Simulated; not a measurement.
Dibenziodolium mesylate (C13H11IO3S). Charge 0, multiplicity 3. Geometry PBE-D4/def2-SVP, that of the neutral singlet; atoms count from 1.

```xyz
29

C    -3.0083    0.8123   -4.3963
S    -2.4546    0.0317   -2.8647
O    -2.4704   -1.4370   -3.0961
O    -0.9676    0.5536   -2.7661
O    -3.2738    0.5790   -1.7525
H    -4.0488    0.4811   -4.5692
H    -2.9617    1.9087   -4.2677
H    -2.3491    0.4762   -5.2169
C     0.4221   -3.0444   -0.6170
C     1.1074   -3.2078    0.5992
C     1.3787   -2.1060    1.4172
C     0.9739   -0.8072    1.0349
C     0.3012   -0.7019   -0.2017
C     0.0061   -1.7704   -1.0407
I    -0.2543    1.3159   -0.6538
C     0.6851    1.6143    1.2649
C     0.8111    2.8480    1.9099
C     1.4579    2.8936    3.1554
C     1.9658    1.7142    3.7299
C     1.8324    0.4859    3.0727
C     1.1847    0.4158    1.8199
H     0.1963   -3.9135   -1.2526
H     1.4281   -4.2111    0.9172
H     1.9075   -2.2467    2.3714
H    -0.5538   -1.6384   -1.9797
H     0.4130    3.7709    1.4600
H     1.5654    3.8549    3.6801
H     2.4717    1.7557    4.7060
H     2.2341   -0.4273    3.5364
```

In the def2 sets I takes a core potential; there is no spin–orbit coupling. Single mean-field runs in def2-TZVP are fitted with def2-universal-jkfit. At PBE0-D4/def2-TZVP a singlet of charge 0 lies 3.38 eV below the triplet at the same geometry.

(1) Estimate the Mulliken populations from the PBE0/def2-TZVP orbitals of the program.

(2) Where does the spin sit?

(3) And the Mayer bond orders between heavy atoms (over 0.3)?

## Answers

(1) 
```json
{"atom": "C1", "charge (e)": "-0.37", "spin (α − β)": "0.00"}
{"atom": "S2", "charge (e)": "0.81", "spin (α − β)": "0.00"}
{"atom": "O3", "charge (e)": "-0.49", "spin (α − β)": "0.00"}
{"atom": "O4", "charge (e)": "-0.55", "spin (α − β)": "0.00"}
{"atom": "O5", "charge (e)": "-0.49", "spin (α − β)": "0.00"}
{"atom": "H6", "charge (e)": "0.15", "spin (α − β)": "0.00"}
{"atom": "H7", "charge (e)": "0.14", "spin (α − β)": "0.00"}
{"atom": "H8", "charge (e)": "0.15", "spin (α − β)": "0.00"}
{"atom": "C9", "charge (e)": "-0.14", "spin (α − β)": "0.52"}
{"atom": "C10", "charge (e)": "-0.09", "spin (α − β)": "-0.17"}
{"atom": "C11", "charge (e)": "-0.27", "spin (α − β)": "0.35"}
{"atom": "C12", "charge (e)": "0.14", "spin (α − β)": "0.24"}
{"atom": "C13", "charge (e)": "0.02", "spin (α − β)": "0.17"}
{"atom": "C14", "charge (e)": "-0.10", "spin (α − β)": "-0.04"}
{"atom": "I15", "charge (e)": "0.51", "spin (α − β)": "-0.01"}
{"atom": "C16", "charge (e)": "0.00", "spin (α − β)": "0.21"}
{"atom": "C17", "charge (e)": "-0.18", "spin (α − β)": "-0.07"}
{"atom": "C18", "charge (e)": "-0.13", "spin (α − β)": "0.50"}
{"atom": "C19", "charge (e)": "-0.09", "spin (α − β)": "-0.16"}
{"atom": "C20", "charge (e)": "-0.29", "spin (α − β)": "0.33"}
{"atom": "C21", "charge (e)": "0.13", "spin (α − β)": "0.21"}
{"atom": "H22", "charge (e)": "0.15", "spin (α − β)": "-0.03"}
{"atom": "H23", "charge (e)": "0.13", "spin (α − β)": "0.01"}
{"atom": "H24", "charge (e)": "0.12", "spin (α − β)": "-0.02"}
{"atom": "H25", "charge (e)": "0.20", "spin (α − β)": "0.00"}
{"atom": "H26", "charge (e)": "0.14", "spin (α − β)": "0.00"}
{"atom": "H27", "charge (e)": "0.13", "spin (α − β)": "-0.03"}
{"atom": "H28", "charge (e)": "0.13", "spin (α − β)": "0.01"}
{"atom": "H29", "charge (e)": "0.12", "spin (α − β)": "-0.02"}
```
Mulliken values depend strongly on the basis.

(2) Summed by element: C 2.10, S 0.00, O 0.00, H -0.08, I -0.01, of 2 unpaired in all. Largest on single atoms: C9 0.52, C18 0.50, C11 0.35.

(3) C1–S2 0.90 (1.81 Å); S2–O3 1.77 (1.49 Å); S2–O4 1.29 (1.58 Å); S2–O5 1.79 (1.49 Å); O4–I15 0.35 (2.36 Å); C9–C10 1.28 (1.41 Å); C9–C14 1.21 (1.41 Å); C10–C11 1.57 (1.40 Å); C11–C12 1.11 (1.41 Å); C12–C13 1.17 (1.41 Å); C12–C21 1.29 (1.47 Å); C13–C14 1.56 (1.39 Å); C13–I15 0.95 (2.14 Å); I15–C16 0.93 (2.16 Å); C16–C17 1.54 (1.40 Å); C16–C21 1.17 (1.41 Å); C17–C18 1.22 (1.40 Å); C18–C19 1.29 (1.41 Å); C19–C20 1.58 (1.40 Å); C20–C21 1.12 (1.41 Å).
